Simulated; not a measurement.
Relaxation of ScCl phthalocyanine (C32H16ClN8Sc) with RKS r2SCAN-D4/def2-SVP.

```sh
$ dft run in.yaml --threads 4 --pin off --events-out ev --progress --plain --max-ram 66560MiB --backend cuda --devices 0, --max-vram 37GiB
```

```yaml
crystal:
  periodic: [false, false, false]
  atoms:
    - {symbol: C, position_ang: [0.691300, 6.660500, -0.058400]}
    - {symbol: C, position_ang: [-0.735100, 6.681500, -0.042900]}
    - {symbol: C, position_ang: [-1.412000, 5.457700, -0.051500]}
    - {symbol: C, position_ang: [-0.712300, 4.248500, -0.057400]}
    - {symbol: C, position_ang: [0.690000, 4.233000, -0.049800]}
    - {symbol: C, position_ang: [1.390300, 5.459900, -0.060400]}
    - {symbol: C, position_ang: [1.137200, 2.904500, -0.045900]}
    - {symbol: N, position_ang: [2.467000, 2.476300, -0.050200]}
    - {symbol: C, position_ang: [2.899700, 1.153300, -0.033700]}
    - {symbol: N, position_ang: [2.061000, -0.013900, -0.069400]}
    - {symbol: C, position_ang: [2.921900, -1.134700, -0.043500]}
    - {symbol: N, position_ang: [2.480200, -2.463000, -0.051500]}
    - {symbol: C, position_ang: [1.143800, -2.901100, -0.065600]}
    - {symbol: N, position_ang: [-0.000900, -2.074900, -0.036300]}
    - {symbol: C, position_ang: [-1.143600, -2.924200, -0.059900]}
    - {symbol: N, position_ang: [-2.455500, -2.475300, -0.041100]}
    - {symbol: C, position_ang: [-2.928500, -1.134200, -0.044000]}
    - {symbol: N, position_ang: [-2.091500, -0.001800, -0.042200]}
    - {symbol: C, position_ang: [-2.912600, 1.146000, -0.030600]}
    - {symbol: N, position_ang: [-2.470300, 2.462300, -0.062000]}
    - {symbol: C, position_ang: [-1.139000, 2.907800, -0.056100]}
    - {symbol: N, position_ang: [-0.004400, 2.083800, -0.065000]}
    - {symbol: C, position_ang: [-4.256200, 0.669000, -0.042300]}
    - {symbol: C, position_ang: [-5.453700, 1.406400, -0.054400]}
    - {symbol: C, position_ang: [-6.673200, 0.694100, -0.055100]}
    - {symbol: C, position_ang: [-6.676100, -0.719500, -0.036600]}
    - {symbol: C, position_ang: [-5.446500, -1.404500, -0.057100]}
    - {symbol: C, position_ang: [-4.245600, -0.697800, -0.055400]}
    - {symbol: C, position_ang: [-0.700900, -4.242300, -0.063400]}
    - {symbol: C, position_ang: [-1.389400, -5.443200, -0.062700]}
    - {symbol: C, position_ang: [-0.675100, -6.672400, -0.052800]}
    - {symbol: C, position_ang: [0.702300, -6.665800, -0.053800]}
    - {symbol: C, position_ang: [1.404400, -5.457000, -0.061100]}
    - {symbol: C, position_ang: [0.698500, -4.254400, -0.056900]}
    - {symbol: C, position_ang: [4.244900, -0.684200, -0.047800]}
    - {symbol: C, position_ang: [5.479000, -1.388200, -0.058900]}
    - {symbol: C, position_ang: [6.684500, -0.699800, -0.044600]}
    - {symbol: C, position_ang: [6.654000, 0.714200, -0.074000]}
    - {symbol: C, position_ang: [5.459000, 1.407100, -0.064000]}
    - {symbol: C, position_ang: [4.255500, 0.714400, -0.053900]}
    - {symbol: H, position_ang: [1.221600, 7.603500, -0.056000]}
    - {symbol: H, position_ang: [-1.246100, 7.607900, -0.061000]}
    - {symbol: H, position_ang: [-2.496600, 5.444600, -0.067800]}
    - {symbol: H, position_ang: [2.467800, 5.457000, -0.047400]}
    - {symbol: H, position_ang: [-5.444700, 2.465700, -0.048800]}
    - {symbol: H, position_ang: [-7.608400, 1.249800, -0.054800]}
    - {symbol: H, position_ang: [-7.594900, -1.262700, -0.062400]}
    - {symbol: H, position_ang: [-5.447900, -2.495000, -0.050800]}
    - {symbol: H, position_ang: [-2.489400, -5.451300, -0.063300]}
    - {symbol: H, position_ang: [-1.211800, -7.606800, -0.043300]}
    - {symbol: H, position_ang: [1.239400, -7.595600, -0.063200]}
    - {symbol: H, position_ang: [2.486300, -5.449700, -0.057500]}
    - {symbol: H, position_ang: [5.460600, -2.466300, -0.047800]}
    - {symbol: H, position_ang: [7.603000, -1.242700, -0.062400]}
    - {symbol: H, position_ang: [7.598000, 1.232100, -0.046800]}
    - {symbol: H, position_ang: [5.447600, 2.488600, -0.044800]}
    - {symbol: Sc, position_ang: [0.006700, 0.002200, 0.385700]}
    - {symbol: Cl, position_ang: [0.003100, 0.003500, 2.636800]}
basis:
  gaussian: {orbitals: def2-SVP, fitting: {mean_field: def2-universal-jkfit}}
hamiltonian: {xc: r2scan, dispersion: d4}
scf: {lower_state_search: "off"}
output: {orbitals: {seedname: orbitals}}
relax: {f_tol: 0.03, max_steps: 70}
```

It took 66 s on 4 threads of AMD EPYC 7R13 on a shared host and a share (37 GiB) of an NVIDIA H100 80GB HBM3, peak host memory 1.3 GiB.

Positions (Å) and forces (eV/Å) at steps 1, 2, 3, 4 of 8:

```xyz
58
step=1 energy=-78528.7364 eV
C     0.691    6.660   -0.058   -0.962   -0.184    0.081
C    -0.735    6.681   -0.043    1.578   -1.911   -0.156
C    -1.412    5.458   -0.051   -0.421    0.571   -0.033
C    -0.712    4.248   -0.057   -0.219    1.497    0.064
C     0.690    4.233   -0.050    0.739    2.701   -0.056
C     1.390    5.460   -0.060   -0.243   -0.338    0.109
C     1.137    2.905   -0.046    1.684   -3.754   -0.166
N     2.467    2.476   -0.050   -1.227   -1.446    0.159
C     2.900    1.153   -0.034   -3.630    1.375   -0.439
N     2.061   -0.014   -0.069    2.214    0.608    0.019
C     2.922   -1.135   -0.043   -4.756   -1.962   -0.243
N     2.480   -2.463   -0.051   -1.372    0.982   -0.052
C     1.144   -2.901   -0.066    1.838    3.715    0.315
N    -0.001   -2.075   -0.036    0.128   -1.667   -0.565
C    -1.144   -2.924   -0.060   -1.857    5.328    0.270
N    -2.455   -2.475   -0.041    0.498    1.444   -0.174
C    -2.929   -1.134   -0.044    5.595   -2.499   -0.012
N    -2.091   -0.002   -0.042   -0.996   -0.038   -0.161
C    -2.913    1.146   -0.031    3.574    1.250   -0.322
N    -2.470    2.462   -0.062    1.147   -1.085    0.207
C    -1.139    2.908   -0.056   -2.193   -3.947   -0.132
N    -0.004    2.084   -0.065    0.067    0.820   -0.114
C    -4.256    0.669   -0.042   -1.443    3.133   -0.050
C    -5.454    1.406   -0.054   -0.636   -1.802    0.062
C    -6.673    0.694   -0.055    0.796    0.081    0.095
C    -6.676   -0.720   -0.037    1.637    0.733   -0.274
C    -5.447   -1.405   -0.057   -1.107   -0.435    0.134
C    -4.246   -0.698   -0.055   -2.426   -1.745    0.085
C    -0.701   -4.242   -0.063   -0.201   -2.294   -0.007
C    -1.389   -5.443   -0.063   -0.651   -1.421    0.031
C    -0.675   -6.672   -0.053   -1.204    1.443   -0.013
C     0.702   -6.666   -0.054    0.669    0.658   -0.056
C     1.404   -5.457   -0.061    0.063   -0.061    0.054
C     0.699   -4.254   -0.057    1.034   -0.994   -0.157
C     4.245   -0.684   -0.048    2.904   -0.806   -0.065
C     5.479   -1.388   -0.059   -0.710    0.091    0.194
C     6.684   -0.700   -0.045   -1.377    0.822   -0.321
C     6.654    0.714   -0.074    0.245   -0.818    0.271
C     5.459    1.407   -0.064    0.096    0.566    0.023
C     4.255    0.714   -0.054    0.419    0.297    0.121
H     1.222    7.604   -0.056    0.307    0.326   -0.016
H    -1.246    7.608   -0.061   -0.750    1.095    0.038
H    -2.497    5.445   -0.068   -0.345   -0.097    0.035
H     2.468    5.457   -0.047    0.590   -0.048   -0.037
H    -5.445    2.466   -0.049    0.115    1.274   -0.014
H    -7.608    1.250   -0.055   -0.215    0.057   -0.014
H    -7.595   -1.263   -0.062   -0.809   -0.484    0.071
H    -5.448   -2.495   -0.051    0.147   -0.112   -0.032
H    -2.489   -5.451   -0.063    0.219    0.072   -0.001
H    -1.212   -7.607   -0.043   -0.354   -0.451   -0.010
H     1.239   -7.596   -0.063    0.420   -0.610    0.034
H     2.486   -5.450   -0.058    0.409    0.075   -0.018
H     5.461   -2.466   -0.048   -0.044   -0.578   -0.019
H     7.603   -1.243   -0.062    0.884   -0.390    0.057
H     7.598    1.232   -0.047    0.452    0.482   -0.075
H     5.448    2.489   -0.045   -0.012    0.436   -0.045
Sc    0.007    0.002    0.386   -0.317    0.028    0.590
Cl    0.003    0.004    2.637    0.010    0.018    0.724
58
step=2 energy=-78530.7617 eV
C     0.692    6.622   -0.051   -0.500    0.017   -0.071
C    -0.727    6.629   -0.063    0.679   -0.561    0.123
C    -1.428    5.422   -0.060   -0.265    0.063   -0.051
C    -0.718    4.214   -0.065    0.104    0.690   -0.022
C     0.698    4.210   -0.062    0.119    1.217   -0.033
C     1.405    5.427   -0.051    0.014   -0.357   -0.056
C     1.128    2.841   -0.073    0.776   -1.586    0.049
N     2.423    2.432   -0.069   -0.754   -0.685   -0.095
C     2.834    1.144   -0.081   -1.495    0.317    0.245
N     2.025   -0.008   -0.064    0.964    0.351   -0.306
C     2.848   -1.134   -0.076   -1.976   -0.723    0.200
N     2.436   -2.429   -0.063   -0.759    0.678   -0.022
C     1.139   -2.834   -0.057    0.751    1.422   -0.235
N     0.003   -2.029   -0.074   -0.056   -0.696    0.113
C    -1.138   -2.847   -0.059   -0.438    2.073   -0.162
N    -2.422   -2.434   -0.059    0.260    0.944    0.004
C    -2.846   -1.134   -0.064    2.181   -1.136    0.051
N    -2.035   -0.005   -0.061   -0.505    0.054   -0.140
C    -2.842    1.135   -0.068    1.373    0.394    0.053
N    -2.432    2.421   -0.068    0.742   -0.513   -0.034
C    -1.137    2.839   -0.073   -1.024   -1.594    0.045
N    -0.006    2.033   -0.072    0.092    0.420   -0.124
C    -4.220    0.690   -0.058   -0.548    1.027   -0.039
C    -5.422    1.414   -0.049   -0.130   -0.563   -0.045
C    -6.626    0.695   -0.049    0.284    0.024   -0.095
C    -6.626   -0.717   -0.065    0.538    0.244    0.216
C    -5.417   -1.423   -0.050   -0.256   -0.149   -0.147
C    -4.211   -0.710   -0.058   -1.117   -0.513   -0.008
C    -0.705   -4.212   -0.065    0.120   -1.004    0.003
C    -1.408   -5.417   -0.062   -0.181   -0.467   -0.006
C    -0.688   -6.626   -0.058   -0.465    0.594   -0.012
C     0.709   -6.622   -0.063    0.313    0.263    0.031
C     1.423   -5.418   -0.065    0.022   -0.054   -0.022
C     0.711   -4.216   -0.069    0.086   -0.425    0.075
C     4.212   -0.698   -0.063    1.376   -0.164   -0.002
C     5.432   -1.407   -0.050   -0.464   -0.011   -0.180
C     6.630   -0.699   -0.068   -0.444    0.385    0.276
C     6.619    0.717   -0.044    0.179   -0.487   -0.195
C     5.422    1.423   -0.049   -0.170    0.272   -0.016
C     4.215    0.715   -0.060    0.373   -0.011   -0.129
H     1.225    7.575   -0.054    0.077    0.045    0.025
H    -1.252    7.577   -0.052   -0.207    0.224   -0.027
H    -2.519    5.411   -0.058   -0.084   -0.049   -0.006
H     2.494    5.426   -0.054    0.161   -0.041    0.022
H    -5.417    2.497   -0.051    0.065    0.344    0.018
H    -7.573    1.242   -0.053   -0.031   -0.034    0.022
H    -7.568   -1.261   -0.049   -0.171   -0.080   -0.050
H    -5.418   -2.516   -0.054    0.090   -0.041    0.020
H    -2.503   -5.422   -0.061    0.047    0.063    0.009
H    -1.230   -7.572   -0.050   -0.065   -0.111   -0.006
H     1.250   -7.567   -0.055    0.087   -0.132   -0.009
H     2.512   -5.411   -0.063    0.129    0.041   -0.001
H     5.419   -2.497   -0.051   -0.014   -0.154    0.007
H     7.573   -1.241   -0.056    0.211   -0.052   -0.042
H     7.573    1.244   -0.057    0.041    0.135    0.050
H     5.414    2.513   -0.054   -0.026    0.120    0.025
Sc    0.003    0.001    0.551   -0.107   -0.027    0.370
Cl    0.005    0.009    2.832   -0.001   -0.002    0.339
58
step=3 energy=-78531.1919 eV
C     0.692    6.577   -0.073   -0.037    0.051    0.153
C    -0.719    6.574   -0.053    0.026    0.109   -0.248
C    -1.438    5.379   -0.079   -0.085   -0.126    0.119
C    -0.716    4.180   -0.078    0.147    0.074   -0.097
C     0.701    4.183   -0.079   -0.184    0.043   -0.035
C     1.417    5.385   -0.083    0.126   -0.093    0.083
C     1.118    2.784   -0.064   -0.190    0.157   -0.063
N     2.379    2.387   -0.055    0.131    0.265    0.084
C     2.776    1.129   -0.044    0.285   -0.351   -0.414
N     1.985    0.002   -0.072   -0.160    0.002    0.521
C     2.780   -1.120   -0.054    0.227    0.205   -0.368
N     2.387   -2.383   -0.077    0.230   -0.061   -0.006
C     1.127   -2.775   -0.096   -0.294   -0.360    0.438
N     0.003   -1.985   -0.040   -0.118    0.076   -0.245
C    -1.123   -2.780   -0.089    0.389   -0.203    0.337
N    -2.383   -2.386   -0.076   -0.110   -0.299   -0.042
C    -2.777   -1.127   -0.064   -0.311    0.296   -0.095
N    -1.985   -0.005   -0.056    0.162    0.107    0.223
C    -2.781    1.120   -0.062   -0.293   -0.339   -0.090
N    -2.390    2.381   -0.067   -0.153    0.206    0.025
C    -1.129    2.779   -0.070    0.238    0.222   -0.043
N    -0.005    1.987   -0.061    0.016   -0.104    0.211
C    -4.182    0.701   -0.073    0.065   -0.151   -0.017
C    -5.382    1.418   -0.079    0.085    0.159    0.062
C    -6.576    0.695   -0.068   -0.058   -0.035    0.203
C    -6.573   -0.715   -0.036   -0.068   -0.026   -0.433
C    -5.378   -1.437   -0.078    0.088   -0.039    0.292
C    -4.178   -0.716   -0.071   -0.107    0.173   -0.112
C    -0.703   -4.180   -0.085    0.148   -0.006   -0.117
C    -1.420   -5.381   -0.074   -0.039    0.065   -0.006
C    -0.696   -6.575   -0.062   -0.015   -0.040    0.016
C     0.713   -6.573   -0.059    0.056   -0.009   -0.053
C     1.434   -5.376   -0.073    0.066    0.002   -0.001
C     0.714   -4.179   -0.083   -0.198    0.055   -0.216
C     4.180   -0.703   -0.071    0.021    0.120   -0.098
C     5.380   -1.421   -0.087   -0.045   -0.085    0.361
C     6.575   -0.698   -0.039    0.034    0.035   -0.555
C     6.574    0.714   -0.086    0.069   -0.097    0.391
C     5.378    1.433   -0.086   -0.106    0.106    0.053
C     4.178    0.713   -0.074    0.058   -0.048    0.113
H     1.224    7.535   -0.049   -0.028   -0.064   -0.040
H    -1.253    7.531   -0.055    0.035   -0.100    0.053
H    -2.532    5.368   -0.076    0.030   -0.014   -0.008
H     2.511    5.381   -0.061   -0.048   -0.021   -0.064
H    -5.377    2.513   -0.064    0.021   -0.068   -0.061
H    -7.531    1.231   -0.047    0.046   -0.040   -0.035
H    -7.528   -1.255   -0.052    0.088    0.067    0.105
H    -5.373   -2.530   -0.060    0.034    0.007   -0.056
H    -2.513   -5.379   -0.066   -0.025    0.038   -0.024
H    -1.235   -7.529   -0.053    0.055    0.041    0.008
H     1.252   -7.527   -0.055   -0.054    0.063    0.028
H     2.528   -5.368   -0.069   -0.022    0.021   -0.011
H     5.371   -2.515   -0.071   -0.008    0.042   -0.043
H     7.532   -1.233   -0.051   -0.086    0.051    0.096
H     7.533    1.247   -0.047   -0.113   -0.037   -0.096
H     5.369    2.528   -0.060   -0.018   -0.045   -0.081
Sc    0.002    0.003    0.719   -0.012   -0.002   -0.165
Cl    0.004    0.007    3.022    0.005    0.006    0.062
58
step=4 energy=-78531.2686 eV
C     0.693    6.571   -0.086   -0.027    0.027   -0.072
C    -0.718    6.569   -0.092    0.027    0.025    0.082
C    -1.439    5.373   -0.087   -0.061   -0.003   -0.034
C    -0.715    4.179   -0.076    0.043   -0.008   -0.023
C     0.699    4.181   -0.076   -0.064   -0.026   -0.063
C     1.418    5.378   -0.088    0.094    0.010    0.002
C     1.117    2.784   -0.049   -0.055    0.022    0.045
N     2.381    2.389   -0.053    0.082    0.121   -0.011
C     2.779    1.127   -0.045    0.036   -0.144    0.075
N     1.984    0.002   -0.008    0.003    0.041    0.005
C     2.783   -1.119   -0.044    0.045    0.046    0.096
N     2.389   -2.384   -0.050    0.087   -0.037   -0.009
C     1.125   -2.778   -0.045   -0.057   -0.151   -0.034
N     0.002   -1.984   -0.007   -0.034    0.027    0.102
C    -1.120   -2.783   -0.040    0.118   -0.069   -0.027
N    -2.384   -2.389   -0.042   -0.083   -0.105   -0.011
C    -2.781   -1.126   -0.037   -0.099    0.050    0.052
N    -1.987   -0.004   -0.003    0.058    0.054    0.042
C    -2.785    1.119   -0.041   -0.085   -0.113    0.029
N    -2.392    2.383   -0.051   -0.066    0.107   -0.007
C    -1.128    2.780   -0.048    0.060    0.051    0.044
N    -0.005    1.986   -0.012    0.013   -0.045    0.048
C    -4.183    0.700   -0.064    0.059   -0.050   -0.051
C    -5.379    1.420   -0.078   -0.011    0.097   -0.002
C    -6.573    0.696   -0.074   -0.025   -0.039   -0.093
C    -6.571   -0.714   -0.082    0.004   -0.003    0.147
C    -5.375   -1.436   -0.070   -0.046   -0.048   -0.080
C    -4.180   -0.713   -0.062    0.020    0.058   -0.022
C    -0.701   -4.181   -0.080    0.021    0.052   -0.028
C    -1.421   -5.377   -0.095   -0.053   -0.021    0.037
C    -0.695   -6.571   -0.093   -0.008   -0.007   -0.025
C     0.714   -6.569   -0.096    0.012    0.000   -0.003
C     1.435   -5.372   -0.101    0.064   -0.021    0.043
C     0.712   -4.179   -0.083   -0.039    0.088   -0.022
C     4.181   -0.701   -0.062   -0.041    0.027   -0.026
C     5.377   -1.422   -0.070    0.060   -0.053   -0.114
C     6.572   -0.697   -0.086   -0.042    0.044    0.202
C     6.569    0.715   -0.071    0.080   -0.077   -0.151
C     5.373    1.435   -0.072    0.010    0.107   -0.016
C     4.179    0.712   -0.062   -0.036   -0.012   -0.068
H     1.224    7.528   -0.089   -0.011   -0.024    0.009
H    -1.252    7.524   -0.083    0.008   -0.024   -0.028
H    -2.532    5.360   -0.087    0.012   -0.006    0.000
H     2.512    5.371   -0.093   -0.030   -0.011    0.014
H    -5.370    2.514   -0.086    0.011   -0.032    0.020
H    -7.528    1.230   -0.078    0.015   -0.017    0.009
H    -7.525   -1.252   -0.067    0.029    0.033   -0.046
H    -5.366   -2.530   -0.071    0.022    0.014    0.012
H    -2.514   -5.372   -0.090   -0.002    0.022   -0.004
H    -1.231   -7.525   -0.085    0.024    0.002   -0.010
H     1.252   -7.522   -0.088   -0.023    0.008   -0.018
H     2.529   -5.361   -0.099   -0.011    0.014   -0.011
H     5.367   -2.515   -0.073   -0.007    0.024    0.012
H     7.528   -1.230   -0.074   -0.027    0.022   -0.050
H     7.526    1.248   -0.083   -0.069   -0.021    0.032
H     5.360    2.530   -0.083   -0.006   -0.041    0.030
Sc    0.000    0.001    0.767    0.003    0.015   -0.032
Cl    0.004    0.008    3.075   -0.001   -0.001    0.001
```

Single mean-field runs in def2-SVP are fitted with def2-universal-jkfit. The restricted singlet is unstable towards broken spin symmetry in Hartree–Fock (as tested in another run); at r2SCAN-D4/def2-SVP this wasn't settled.
